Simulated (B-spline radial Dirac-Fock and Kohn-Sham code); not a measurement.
## Scattering functions of Cf¹⁴⁺

System: the Cf¹⁴⁺ ion, configuration 1s2 2s2 2p6 3s2 3p6 3d10 4s2 4p6 4d10 4f14 5s2 5p6 5d10 5f3 6s2 6p1.

Model: configuration-average Dirac-Fock orbitals. Program: a B-spline atomic structure program. f₀ is the Fourier transform of the spherical electron density, S the Waller-Hartree incoherent function, and s = sin θ/λ.

| s (Å⁻¹) | f₀ | S |
| --- | --- | --- |
| 0 | 84.000 | 0.000 |
| 0.05 | 83.609 | 0.376 |
| 0.06 | 83.438 | 0.538 |
| 0.07 | 83.238 | 0.727 |
| 0.08 | 83.008 | 0.941 |
| 0.1 | 82.463 | 1.443 |
| 0.12 | 81.808 | 2.030 |
| 0.15 | 80.637 | 3.043 |
| 0.18 | 79.263 | 4.175 |
| 0.22 | 77.165 | 5.792 |
| 0.27 | 74.221 | 7.872 |
| 0.32 | 71.052 | 9.916 |
| 0.39 | 66.479 | 12.635 |
| 0.48 | 60.757 | 15.909 |
| 0.58 | 54.982 | 19.370 |
| 0.71 | 48.622 | 23.652 |
| 0.86 | 42.741 | 28.233 |
| 1.05 | 36.926 | 33.475 |
| 1.28 | 31.397 | 38.876 |
| 1.55 | 26.146 | 43.837 |
| 1.89 | 20.981 | 48.773 |
| 2.3 | 16.812 | 53.808 |
| 2.8 | 13.958 | 59.058 |

f₀ starts at the number of electrons, 84, and has fallen to half at s ≈ 0.88 Å⁻¹. The sum of ⟨r²⟩ over the electrons is 21.35 bohr².

Values without a named source are computed, but for edge energies of neutral atoms, which are taken from tables.
